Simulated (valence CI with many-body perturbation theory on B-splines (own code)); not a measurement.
Ra6+: electric-dipole lines

Computed by configuration interaction combined with many-body perturbation theory (CI+MBPT): four valence electrons over a frozen Dirac-Fock core [Xe] 4f14 5d10, radial functions for each j: 11 s, 11 p, 10 d, 8 f, 5 g, 2 h, with the one-electron correlation potential Σ1 (screened to all orders), the two-electron term Σ2, the three-electron term Σ3, Breit, model QED; selected single and double excitations, second order for the rest, scaled by the run's own slope (own B-spline code, finite nucleus).

Against measured spectra of neutral and singly charged lanthanides and actinides this method errs by a few hundred cm⁻¹ within a configuration and by up to about 5,000 between configurations. No measured spectrum was set against this ion. As an estimate, levels hold to about 250 cm⁻¹ or 0.2 % of their energy and the worst to 1 %, as in measured heavy ions of charge 2 to 7; those with d or f electrons hold less well. The list stops below the first excitations out of the core.

Lines 351 to 400 of 474 in falling wavelength, among levels below 45.668 eV, chosen from the strongest by gf and those to the six lowest levels. Wavelengths and rates use the calculated energies, so an error of 500 cm⁻¹ moves a line at 76.52 nm by 0.38 % and its rate by three times that or more. Electric multipoles are in the length gauge, E1 and E2 with the static RPA response of the core. Weak lines are less certain than strong ones. Lines between different terms over intervals too small for the method are left out, as are lines whose strength nearly cancels. The highest levels of a list are the least certain.

Levels are named by their leading jj configuration (3d3/2^4 stands for four electrons in 3d with j = 3/2), which in mixed levels can hold well under half, so a name can repeat and another be missing. Letters in brackets count levels of one name in rising energy.

```
λ vac (nm)                       Upper                       Lower   A (s⁻¹)  log gf  Branch %
     76.52      (6s^2 6p1/2 7p1/2) J=1      (6s 6p1/2^2 6p3/2) J=1  1.48e+08   -1.41       4.2
     76.49      (5f7/2 6s 6p1/2^2) J=3      (5f7/2 6s^2 6p1/2) J=4  4.62e+08   -0.55      32.4
     76.36      (5f7/2 6s 6p1/2^2) J=3      (5f5/2 6s^2 6p1/2) J=2  2.97e+08   -0.74      20.8
     76.31      (6s 6p1/2^2 6d3/2) J=1  (6s 6p1/2 6p3/2^2) J=2 [a]  2.54e+05   -4.18       0.0
     75.89      (6s^2 6p1/2 6d5/2) J=2          (6s^2 6p3/2^2) J=2  9.95e+06   -2.37       0.1
     75.73      (6s^2 6p1/2 6d5/2) J=3          (6s^2 6p3/2^2) J=2  1.33e+08   -1.10       1.2
     75.69            (6s 6p3/2^3) J=1      (5f5/2 6s^2 6p1/2) J=2  7.26e+05   -3.73       0.0
     75.69  (6s 6p1/2 6p3/2^2) J=1 [b]          (6s^2 6p3/2^2) J=0  1.46e+08   -1.43       0.8
     75.22      (5f7/2 6s 6p1/2^2) J=3      (5f7/2 6s^2 6p1/2) J=3  2.09e+08   -0.91      14.6
     75.17      (6s 6p1/2^2 6d3/2) J=2  (6s 6p1/2 6p3/2^2) J=2 [a]  1.15e+07   -2.31       0.6
     74.59      (6s 6p1/2^2 6d5/2) J=3      (6s 6p1/2 6p3/2^2) J=3  1.80e+08   -0.98       2.1
     73.20      (6s 6p1/2^2 6p3/2) J=1      (6s^2 6p1/2 6p3/2) J=2  8.85e+08   -0.67      17.1
     72.82         (6s^2 6p3/2 7s) J=2      (5f5/2 6s^2 6p1/2) J=2  4.72e+05   -3.73       0.0
     72.58      (6s^2 6p1/2 7p1/2) J=0      (6s 6p1/2^2 6p3/2) J=1  7.18e+08   -1.25      20.9
     71.78         (6s^2 6p3/2 7s) J=2      (5f7/2 6s^2 6p1/2) J=3  4.64e+06   -2.75       0.0
     71.55  (6s 6p1/2 6p3/2^2) J=1 [a]          (6s^2 6p3/2^2) J=2  3.37e+08   -1.11       2.8
     71.39      (5f7/2 6s 6p1/2^2) J=3      (5f5/2 6s^2 6p1/2) J=3  1.49e+08   -1.10      10.5
     70.86      (6s 6p1/2^2 6d5/2) J=3      (6s^2 6p1/2 6d3/2) J=2  8.45e+06   -2.35       0.1
     70.15         (6s^2 6p3/2 7s) J=1      (5f5/2 6s^2 6p1/2) J=2  5.39e+07   -1.92       0.2
     69.99      (6s 6p1/2^2 6p3/2) J=1      (6s^2 6p1/2 6p3/2) J=1  2.66e+08   -1.23       5.1
     69.22  (6s 6p1/2 6p3/2^2) J=2 [b]          (6s^2 6p3/2^2) J=2  6.73e+08   -0.62       3.5
     69.02      (6s 6p1/2^2 6d5/2) J=3  (6s 6p1/2 6p3/2^2) J=2 [a]  1.34e+08   -1.17       1.5
     68.29         (6s^2 6p3/2 7s) J=2      (5f5/2 6s^2 6p1/2) J=3  6.63e+04   -4.64       0.0
     67.54         (6s^2 6p1/2 7s) J=1          (6s^2 6p3/2^2) J=0  9.54e+07   -1.71       0.4
     67.46  (6s 6p1/2 6p3/2^2) J=1 [b]          (6s^2 6p3/2^2) J=2  4.96e+08   -0.99       2.6
     66.26      (6s^2 6p1/2 7p1/2) J=1      (6s 6p1/2^2 6p3/2) J=2  1.08e+07   -2.67       0.3
     65.22      (6s^2 6p1/2 7p3/2) J=1      (6s 6p1/2^2 6p3/2) J=1  9.98e+07   -1.72       1.8
     64.87      (6s^2 6p1/2 7p3/2) J=2      (6s 6p1/2^2 6p3/2) J=1  1.33e+07   -2.38       0.3
     64.43  (5f5/2 6s 6p1/2 6p3/2) J=3      (5f7/2 6s^2 6p1/2) J=4  4.54e+06   -2.70       0.9
     64.34  (5f5/2 6s 6p1/2 6p3/2) J=3      (5f5/2 6s^2 6p1/2) J=2  9.43e+06   -2.39       1.8
     64.11  (5f5/2 6s 6p1/2 6p3/2) J=4      (5f7/2 6s^2 6p1/2) J=4  5.17e+07   -1.54      45.1
     63.53  (5f5/2 6s 6p1/2 6p3/2) J=3      (5f7/2 6s^2 6p1/2) J=3  5.15e+07   -1.66       9.8
     63.48      (6s 6p1/2^2 6d3/2) J=1      (6s 6p1/2^2 6p3/2) J=1  7.52e+08   -0.87      42.0
     63.40  (5f5/2 6s 6p1/2 6p3/2) J=2      (5f5/2 6s^2 6p1/2) J=2  8.08e+06   -2.61       1.7
     63.21  (5f5/2 6s 6p1/2 6p3/2) J=4      (5f7/2 6s^2 6p1/2) J=3  3.72e+06   -2.70       3.2
     62.93  (5f7/2 6s 6p1/2 6p3/2) J=5      (5f7/2 6s^2 6p1/2) J=4  7.80e+06   -2.29      14.0
     62.69      (6s 6p1/2^2 6d3/2) J=2      (6s 6p1/2^2 6p3/2) J=1  2.16e+05   -4.20       0.0
     62.63  (5f5/2 6s 6p1/2 6p3/2) J=1      (5f5/2 6s^2 6p1/2) J=2  1.66e+05   -4.53       0.1
     62.61  (5f5/2 6s 6p1/2 6p3/2) J=2      (5f7/2 6s^2 6p1/2) J=3  1.93e+04   -5.25       0.0
     61.31  (6s 6p1/2 6p3/2^2) J=2 [a]      (6s^2 6p1/2 6p3/2) J=2  2.06e+06   -3.24       6.4
     60.91         (6s^2 6p1/2 7s) J=1          (6s^2 6p3/2^2) J=2  4.55e+06   -3.12       0.0
     60.78  (5f5/2 6s 6p1/2 6p3/2) J=3      (5f5/2 6s^2 6p1/2) J=3  1.72e+08   -1.18      32.5
     60.48  (5f5/2 6s 6p1/2 6p3/2) J=4      (5f5/2 6s^2 6p1/2) J=3  3.39e+06   -2.78       3.0
     59.94  (5f5/2 6s 6p1/2 6p3/2) J=2      (5f5/2 6s^2 6p1/2) J=3  9.92e+07   -1.57      21.1
     59.93      (6s^2 6p1/2 6d3/2) J=2      (6s^2 6p1/2 6p3/2) J=2  3.20e+08   -1.06      82.9
     59.82      (6s^2 6p3/2 6d3/2) J=1          (6s^2 6p3/2^2) J=0  6.95e+06   -2.95       0.0
     57.76      (6s^2 6p1/2 6d3/2) J=2      (6s^2 6p1/2 6p3/2) J=1  2.34e+07   -2.23       6.1
     57.62      (6s^2 6p1/2 7p3/2) J=1      (6s 6p1/2^2 6p3/2) J=2  4.73e+08   -1.15       8.8
     57.50      (6s 6p1/2 6p3/2^2) J=3      (6s^2 6p1/2 6p3/2) J=2  3.86e+08   -0.87      68.6
     57.34      (6s^2 6p1/2 7p3/2) J=2      (6s 6p1/2^2 6p3/2) J=2  2.44e+07   -2.22       0.5
```

Time and hardware: the run behind this took 4.3 min of wall time on one thread of Intel Xeon at 2.3 GHz. The host was shared with other jobs.
